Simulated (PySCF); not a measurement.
Members of one series of related molecules.

All values: PBE0/pcSseg-1 (PySCF) at GFN2-xTB geometries, gas phase, one conformer each.

(1) Rank by the highest Hirshfeld charge on any atom, highest value first.
A. `C[C@@H]1C[C@]12[C@@H](F)CO[C@@H]2F`
B. `C[C@@H]1C[C@@]12COC[C@@H]2Cl`
C. `C[C@@H]1C[C@]12COC[C@@H](F)[SiH2]2`
D. `C[Si@@H]1C[C@@]12COC[C@@H]2F`
E. `F[C@@H]1COC[C@]12C[C@H]2[SiH3]`
F. `CC1=C[C@@]12COC[C@@H]2F`

(2) Rank by the highest IAO charge on any atom, highest value first.
A. `C[Si@@H]1C[C@@]12COC[C@@H]2F`
B. `C[C@@H]1C[C@]12COC[C@@H](F)[SiH2]2`
C. `[SiH3][C@@H]1C[C@]21[C@@H](COC2)F`
D. `C1C[C@]2(C[C@H]2C)CO1`
E. `C[C@@H]1C[C@]12[C@@H](F)CO[C@@H]2F`
F. `CC1=C[C@@]12COC[C@@H]2F`

(3) Rank by HOMO–LUMO gap, lowest first.
A. `F[C@@H]1COCC12CC2`
B. `C[C@@H]1C[C@]12COC[C@@H](F)[SiH2]2`
C. `C[C@@H]1C[C@@]12COC[C@@H]2Cl`
D. `C[C@@H]1C[C@]12[C@@H](F)CO[C@@H]2F`
E. `C[C@@H]1C[C@]12COC[Si@@H]2F`
F. `C1[C@@]2(CCO1)[C@@H](C2)C`

Results:

(1) D (+0.342 e), C (+0.328 e), E (+0.315 e), A (+0.122 e), F (+0.074 e), B (+0.052 e).

(2) A (+0.798 e), B (+0.740 e), C (+0.599 e), E (+0.342 e), F (+0.176 e), D (+0.150 e).

(3) E (7.71 eV), B (8.02 eV), C (8.29 eV), F (8.67 eV), A (8.91 eV), D (9.65 eV).

All values together:

```csv
SMILES,change,formula,μ (D),HOMO (eV),LUMO (eV),lowest IAO charge (e),highest IAO charge (e),lowest Hirshfeld charge (e),highest Hirshfeld charge (e)
C[C@@H]1C[C@@]12COC[C@H]2F,parent,C7H11FO,1.34,-7.46,1.34,-0.415 (C),+0.155 (C/H),-0.156 (O),+0.062 (C)
C[C@@H]1C[C@]12CCOC2,terminal F group replaced by H,C7H12O,1.65,-7.15,1.52,-0.417 (C),+0.150 (H),-0.157 (O),+0.047 (H)
C[Si@@H]1C[C@@]12COC[C@@H]2F,C replaced by Si,C6H11FOSi,2.21,-6.79,0.43,-0.710 (C),+0.798 (Si),-0.201 (C),+0.342 (Si)
F[C@@H]1COCC12CC2,terminal C group replaced by H,C6H9FO,1.19,-7.54,1.38,-0.396 (O),+0.160 (C/H),-0.154 (O),+0.062 (C)
CC1=C[C@@]12COC[C@@H]2F,C-C bond made double,C7H9FO,2.35,-6.86,0.16,-0.438 (C),+0.176 (H),-0.159 (O),+0.074 (H)
C[C@@H]1C[C@]12COC[Si@@H]2F,C replaced by Si,C6H11FOSi,1.12,-7.16,0.56,-0.534 (F),+1.185 (Si),-0.211 (F),+0.440 (Si)
C[C@@H]1C[C@@]12COC[C@@H]2Cl,F replaced by Cl,C7H11ClO,1.49,-7.59,0.70,-0.422 (C),+0.158 (H),-0.151 (O),+0.052 (H)
F[C@@H]1COC[C@]12C[C@H]2[SiH3],C replaced by Si,C6H11FOSi,0.86,-7.59,0.79,-0.412 (C),+0.599 (Si),-0.153 (O),+0.315 (Si)
C[C@@H]1C[C@]12[C@@H](F)CO[C@@H]2F,H on C replaced by F,C7H10F2O,1.66,-8.28,1.37,-0.420 (C),+0.342 (C),-0.143 (O/F),+0.122 (C)
C[C@@H]1C[C@]12COC[C@@H](F)[SiH2]2,SiH2 inserted into a C-C bond,C7H13FOSi,2.18,-7.42,0.60,-0.419 (C),+0.740 (Si),-0.142 (O),+0.328 (Si)
```

Conformers: `[CH3:1][C@@H:2]1[CH2:3][C@@:4]12[CH2:5][O:6][CH2:7][C@H:8]2[F:9]` with C1–C2–C3–C4 -111°, C2–C3–C4–C5 -112°, C3–C4–C5–O6 -110°, C4–C5–O6–C7 -38°; `[CH3:1][C@@H:2]1[CH2:3][C@:4]12[CH2:5][CH2:6][O:7][CH2:8]2` with C1–C2–C3–C4 -111°, C2–C3–C4–C5 112°, C3–C4–C5–C6 129°, C4–C5–C6–O7 32°; `[CH3:1][Si@@H:2]1[CH2:3][C@@:4]12[CH2:5][O:6][CH2:7][C@@H:8]2[F:9]` with C1–Si2–C3–C4 -104°, Si2–C3–C4–C5 -116°, C3–C4–C5–O6 -167°, C4–C5–O6–C7 40°; `[F:1][C@@H:2]1[CH2:3][O:4][CH2:5][C:6]12[CH2:7][CH2:8]2` with F1–C2–C3–O4 -138°, C2–C3–O4–C5 35°, C3–O4–C5–C6 -37°, O4–C5–C6–C7 168°; `[CH3:1][C:2]1=[CH:3][C@@:4]12[CH2:5][O:6][CH2:7][C@@H:8]2[F:9]` with C2–C3–C4–C5 -108°, C3–C4–C5–O6 -173°, C4–C5–O6–C7 37°, C5–O6–C7–C8 -35°; `[CH3:1][C@@H:2]1[CH2:3][C@:4]12[CH2:5][O:6][CH2:7][Si@@H:8]2[F:9]` with C1–C2–C3–C4 -111°, C2–C3–C4–C5 110°, C3–C4–C5–O6 117°, C4–C5–O6–C7 47°; `[CH3:1][C@@H:2]1[CH2:3][C@@:4]12[CH2:5][O:6][CH2:7][C@@H:8]2[Cl:9]` with C1–C2–C3–C4 -111°, C2–C3–C4–C5 -111°, C3–C4–C5–O6 -163°, C4–C5–O6–C7 36°; `[F:1][C@@H:2]1[CH2:3][O:4][CH2:5][C@:6]12[CH2:7][C@H:8]2[SiH3:9]` with F1–C2–C3–O4 -137°, C2–C3–O4–C5 35°, C3–O4–C5–C6 -38°, O4–C5–C6–C7 169°; `[CH3:1][C@@H:2]1[CH2:3][C@:4]12[C@@H:5]([F:6])[CH2:7][O:8][C@@H:9]2[F:10]` with C1–C2–C3–C4 -110°, C2–C3–C4–C5 113°, C3–C4–C5–F6 22°, C4–C5–C7–O8 -16°; `[CH3:1][C@@H:2]1[CH2:3][C@:4]12[CH2:5][O:6][CH2:7][C@@H:8]([F:9])[SiH2:10]2` with C1–C2–C3–C4 -112°, C2–C3–C4–C5 110°, C3–C4–C5–O6 -160°, C4–C5–O6–C7 -73°.

Task: Give the shifts from the parent, `C[C@@H]1C[C@@]12COC[C@H]2F`.

Result: 
| SMILES | change in μ (D) | change in HOMO (eV) | change in LUMO (eV) |
| --- | --- | --- | --- |
| C[C@@H]1C[C@]12CCOC2 | +0.31 | +0.31 | +0.18 |
| C[Si@@H]1C[C@@]12COC[C@@H]2F | +0.87 | +0.67 | -0.91 |
| F[C@@H]1COCC12CC2 | -0.15 | -0.08 | +0.04 |
| CC1=C[C@@]12COC[C@@H]2F | +1.01 | +0.60 | -1.18 |
| C[C@@H]1C[C@]12COC[Si@@H]2F | -0.22 | +0.30 | -0.78 |
| C[C@@H]1C[C@@]12COC[C@@H]2Cl | +0.15 | -0.13 | -0.64 |
| F[C@@H]1COC[C@]12C[C@H]2[SiH3] | -0.48 | -0.13 | -0.55 |
| C[C@@H]1C[C@]12[C@@H](F)CO[C@@H]2F | +0.32 | -0.82 | +0.03 |
| C[C@@H]1C[C@]12COC[C@@H](F)[SiH2]2 | +0.84 | +0.04 | -0.74 |

Cost: 10 timed runs behind this (PBE0/pcSseg-1 NMR shielding; inputs of 17 to 23 atoms) took 48 s to 3.8 min of wall time each (median 1.9 min), on one thread of various Arm Neoverse and Intel Xeon processors. The hosts were shared with other jobs, which can slow a run.
